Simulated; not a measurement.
Isolated molecules relaxed with PBE0-D4/def2-TZVP; ΔE leaves out vibrations. CBS: MP2 limit from def2 TZ/QZ plus the TZ coupled-cluster correction, frozen cores. Double bonds are as drawn, so ΔE can hold a change between cis and trans. Functionals use def2-TZVPP. HSE06 is defined as in plane-wave codes. For Ge outer-core shells are correlated without core-valence functions, which leaves a few kJ/mol of doubt a bond. Scalar relativity is left out up to krypton.

Reaction (formal exchange of groups at a Ge–C bond): `C/C(F)=[CH]/[GeH3]` + `FC1=N[SiH2]1` → `[GeH3][C]1=N[SiH2]1` + `C/C(F)=C\F`

`C/C(F)=[CH]/[GeH3]`:

Cartesian coordinates in Å:
```
C -1.700 -0.416 1.213
C -0.484 -0.406 0.368
F -0.026 -1.658 0.151
C 0.165 0.618 -0.164
Ge 1.755 0.415 -1.250
H -2.488 -1.003 0.733
H -2.062 0.597 1.379
H -1.486 -0.883 2.178
H -0.233 1.606 0.032
H 2.217 1.816 -1.683
H 1.460 -0.425 -2.503
H 2.881 -0.261 -0.453
```

`FC1=N[SiH2]1`:

Z-matrix (Å, degrees):
```
Si
C 1 1.766
N 1 1.801 2 41.4
H 1 1.477 2 122.2 3 -98.5
H 1 1.477 2 122.2 3 98.5
F 2 1.313 1 160.4 3 -180.0
```

`[GeH3][C]1=N[SiH2]1`:

Cartesian coordinates in Å:
```
Ge -1.631 0.531 -0.302
C 0.189 0.057 0.235
N 0.879 0.365 1.262
Si 1.819 -0.698 0.159
H -2.420 -0.775 -0.466
H -1.540 1.250 -1.655
H -2.270 1.434 0.761
H 2.925 -0.077 -0.593
H 2.049 -2.087 0.599
```

`C/C(F)=C\F`:

Z-matrix (Å, degrees):
```
C
C 1 1.476
H 1 1.093 2 110.3
H 1 1.089 2 110.3 3 -120.5
H 1 1.093 2 110.4 3 119.0
F 2 1.346 1 114.4 3 -59.5
C 2 1.323 1 128.4 3 120.5
F 7 1.339 2 120.9 1 0.0
H 7 1.082 2 124.5 1 -180.0
```

```json
{"level": "BLYP-D4", "ΔE (kJ/mol)": "35.3"}
{"level": "ωB97X-V", "ΔE (kJ/mol)": "45.2"}
{"level": "ωB97M-V", "ΔE (kJ/mol)": "44.9"}
{"level": "PBE-QIDH", "ΔE (kJ/mol)": "46.3"}
{"level": "r2SCAN0", "ΔE (kJ/mol)": "45.0"}
{"level": "HSE06", "ΔE (kJ/mol)": "41.3"}
{"level": "MP2/def2-SVP", "ΔE (kJ/mol)": "46.5"}
{"level": "CCSD/def2-SVP", "ΔE (kJ/mol)": "39.5"}
```

Q: What does CCSD(T)/CBS give? (Estimate.)

A: The calculation gave: +39.8 kJ/mol. The listed levels differ from it by -4.5, 5.4, 5.1, 6.5, 5.2, 1.5, 6.7, -0.3 kJ/mol.

Largest T1 diagnostic among the species: 0.016.

From BLYP to BHLYP (50 % exact exchange), in def2-TZVPP and without D4, ΔE moves by +7.1 kJ/mol. Leaving LDA and LC-ωPBE aside and taking each functional with its dispersion term where it has one, the values spread over 11.0 kJ/mol, from BLYP-D4 to PBE-QIDH. LDA lies +4.9 kJ/mol from PBE without D4.

CCSD(T)/CBS has its own doubt, a few kJ/mol and more with outer-core shells, so smaller differences from it don't rank the levels.

Wall-clock times of runs on species here (6 to 12 atoms): BLYP-D4/def2-TZVPP single point (4 runs), 1.2 to 2.5 s each; LC-wPBE/def2-TZVPP single point (3 runs), 1.6 to 4 s each; B97M-V/def2-TZVPP single point (4 runs), 4.6 to 12 s each; wB97X-V/def2-TZVPP single point (4 runs), 4.3 to 10 s each; PBE0-D4/def2-TZVP relaxation (4 runs), 15 s to 2.2 min each; PBE0-D4/def2-TZVP vibrational analysis (4 runs), 50 s to 3.8 min each. They ran on 2 to 4 threads of AMD EPYC 7R32 or Arm Neoverse V1 (where recorded). Some hosts were shared, so the times are rough. The program was a development build.
